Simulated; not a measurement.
Values are calculated unless marked as measured or tabulated.
Trend from Tl4+ to U4+: ionisation energy by Delta-SCF between NIST ground configurations, and size. Level of theory: Dirac Kohn-Sham, LDA (Slater exchange, Perdew-Wang correlation), spin-unpolarised, spherical densities, point nucleus; open shells are shared between the two j in proportion to 2j + 1 (a radial shooting solver on a logarithmic mesh with Libxc functionals).

| species | configuration | configuration of the ion | IE (eV) | NIST (eV) | kind | -e(HOMO) (eV) | outermost | <r> outermost (bohr) |
|---|---|---|---|---|---|---|---|---|
| Tl4+ | [Xe] 4f14 5d9 | [Xe] 4f14 5d8 | 67.621 | 62.6 | exp. | 58.695 (5d5/2) | 5d5/2 | 1.32 |
| Pb4+ | [Xe] 4f14 5d10 | [Xe] 4f14 5d9 | 70.021 | 68.8 | semi-emp. | 60.804 (5d5/2) | 5d5/2 | 1.28 |
| Bi4+ | [Xe] 4f14 5d10 6s1 | [Xe] 4f14 5d10 | 57.037 | 54.86 | exp. | 51.412 (6s1/2) | 6s1/2 | 1.95 |
| Po4+ | [Hg] | [Xe] 4f14 5d10 6s1 | 60.181 | 57 | theory | 54.324 (6s1/2) | 6s1/2 | 1.88 |
| At4+ | [Hg] 6p1 | [Hg] | 47.891 | 50.390 | semi-emp. | 41.214 (6p3/2) | 6p3/2 | 2.22 |
| Rn4+ | [Hg] 6p2 | [Hg] 6p1 | 50.769 | 53 | theory | 43.666 (6p3/2) | 6p3/2 | 2.14 |
| Fr4+ | [Hg] 6p3 | [Hg] 6p2 | 53.576 | 50 | theory | 46.049 (6p3/2) | 6p3/2 | 2.06 |
| Ra4+ | [Hg] 6p4 | [Hg] 6p3 | 56.347 | 53 | theory | 48.386 (6p3/2) | 6p3/2 | 1.99 |
| Ac4+ | [Hg] 6p5 | [Hg] 6p4 | 59.099 | 55 | theory | 50.689 (6p3/2) | 6p3/2 | 1.92 |
| Th4+ | [Rn] | [Hg] 6p5 | 61.843 | 58 | theory | 52.966 (6p3/2) | 6p3/2 | 1.86 |
| Pa4+ | [Rn] 5f1 | [Rn] | 45.407 | 44.3 | theory | 37.625 (5f7/2) | 6p3/2 | 1.82 |
| U4+ | [Rn] 5f2 | [Rn] 5f1 | 47.357 | 46 | theory | 39.357 (5f7/2) | 6p3/2 | 1.79 |

Reference values: NIST Atomic Spectra Database (exp. = measured, semi-emp. = semi-empirical, theory = theoretical value adopted there). Spin polarisation and multiplet splitting are left out, so open shells lie too high by an amount that depends on their filling. Sharing an open shell by 2j + 1 raises it above the true ground level by a part of the spin-orbit splitting, which enters the differences from NIST.

Beside tabulated values, note that spin-unpolarised runs miss the spin-polarisation part of the exchange energy of open shells.

Cost: 24 timed runs behind this took 0.19 to 0.24 s of wall time each (median 0.2 s), on one thread (processor not recorded).
